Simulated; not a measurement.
A set of 12 reactions (hydrogenolysis), with CCSD(T)/CBS values in kJ/mol:

| reaction | ΔE |
| --- | --- |
| `FC1([SeH])C[SiH2]1` + H₂ → `[SeH]C1C[SiH2]1` + H–F | -117.4 |
| `[SiH3]C1(Cl)[SiH2][SiH2]1` + H₂ → `ClC1[SiH2][SiH2]1` + SiH₄ | -0.3 |
| `C=C(C)[C](=N)[AlH2]` + H₂ → `N=[CH][AlH2]` + `C=CC` | -26.7 |
| `C[CH2][GeH]` + H₂ → `[CH3][GeH]` + CH₄ | -77.3 |
| `NC[O][InH2]` + H₂ → `C[O][InH2]` + NH₃ | -57.8 |
| `C[CH2][Zn][NH2]` + H₂ → `[CH3][Zn][NH2]` + CH₄ | -87.4 |
| `NCC([SiH3])S` + H₂ → `NCCS` + SiH₄ | -23.4 |
| `[CH3][GeH2][F]` + H₂ → `[F][GeH3]` + CH₄ | -24.6 |
| `[Li][O][Li]` + H₂ → `[LiH]` + `[Li][OH]` | 51.8 |
| `BN[SiH]([SiH3])S` + H₂ → `[SiH3][SiH2]S` + `BN` | 32.1 |
| `OB[SiH2][SiH2]F` + H₂ → `OB[SiH3]` + `F[SiH3]` | -14.6 |
| `BrB1CN1` + H₂ → `B1CN1` + HBr | 49.7 |

Gas-phase electronic energies from the program, PBE0-D4/def2-TZVP geometries. CCSD(T)/CBS is the MP2 limit (def2-TZVPP, def2-QZVPP) plus CCSD(T) − MP2 in def2-TZVPP, frozen cores. This one scheme is used for every species. DFT in def2-TZVPP. Elements past krypton have def2 core potentials. For Br, Ge, In, Li, Se outer-core shells are correlated without core-valence functions, which leaves a few kJ/mol of doubt a bond. Scalar relativity is left out up to krypton. One conformer a species, not always the lowest. Close contacts that the SMILES don't draw, and that count in the energies: H···Si 1.61 Å in `[SiH3]C1(Cl)[SiH2][SiH2]1`; H···Si 1.61 Å in `ClC1[SiH2][SiH2]1`.

Q: Give the mean, mean absolute and largest difference (level minus CCSD(T)/CBS, kJ/mol) for: PBE-D4, r2SCAN-D4, PBE0-D4, B2PLYP, PBE, r2SCAN, PBE0, HF/def2-TZVPP, SCS-MP2/def2-TZVPP, CCSD/def2-TZVPP, HF/def2-QZVPP, SCS-MP2/def2-QZVPP, HF/CBS(def2), CCSD/CBS(def2). (An estimate is asked.)

A: the program gave:
```json
{"level": "PBE-D4", "mean": "5.5", "mean absolute": "6.9", "largest": "21.6"}
{"level": "r2SCAN-D4", "mean": "2.6", "mean absolute": "4.9", "largest": "20.4"}
{"level": "PBE0-D4", "mean": "-0.4", "mean absolute": "4.5", "largest": "10.9"}
{"level": "B2PLYP", "mean": "-5.2", "mean absolute": "8.1", "largest": "-13.7"}
{"level": "PBE", "mean": "-0.8", "mean absolute": "7.9", "largest": "20.0"}
{"level": "r2SCAN", "mean": "0.9", "mean absolute": "5.3", "largest": "20.0"}
{"level": "PBE0", "mean": "-6.0", "mean absolute": "7.8", "largest": "-15.9"}
{"level": "HF/def2-TZVPP", "mean": "-27.5", "mean absolute": "27.5", "largest": "-43.4"}
{"level": "SCS-MP2/def2-TZVPP", "mean": "-1.8", "mean absolute": "3.5", "largest": "-13.2"}
{"level": "CCSD/def2-TZVPP", "mean": "-7.7", "mean absolute": "7.7", "largest": "-12.5"}
{"level": "HF/def2-QZVPP", "mean": "-27.7", "mean absolute": "27.7", "largest": "-42.5"}
{"level": "SCS-MP2/def2-QZVPP", "mean": "-0.9", "mean absolute": "3.0", "largest": "-11.4"}
{"level": "HF/CBS(def2)", "mean": "-27.8", "mean absolute": "27.8", "largest": "-42.3"}
{"level": "CCSD/CBS(def2)", "mean": "-5.7", "mean absolute": "5.7", "largest": "-9.8"}
```

The largest T1 diagnostic in the set is 0.021, for `[Li][O][Li]` (customary mark 0.02).

CCSD(T)/CBS is a level of theory with its own doubt, and the functionals carry their triple-zeta basis error, so these figures describe this set and don't rank the functionals.

Wall times of runs on species here (2 to 14 atoms): PBE0-D4/def2-TZVPP single point (34 runs), 0.05 to 5 s each on 2 to 4 threads; PBE-D4/def2-TZVPP single point (34 runs), 0.1 to 4.9 s each on 2 to 4 threads; CCSD(T)/def2-QZVPP single point (13 runs), 0.15 s to 8.6 min each on 2 threads, plus one NVIDIA H100 GPU for one of the runs; PBE0-D4/def2-TZVP relaxation (34 runs), 0.15 to 84 s each on 2 to 4 threads; MP2/def2-QZVPP single point (19 runs), 6 to 44 s each on 2 to 4 threads; PBE0-D4/def2-TZVP vibrational analysis (28 runs), 0.15 s to 4.2 min each on 2 to 4 threads. They ran on various AMD EPYC, Arm Neoverse and Intel Xeon processors (where recorded). Some hosts and some GPUs were shared, so the times are rough. The program was a development build.
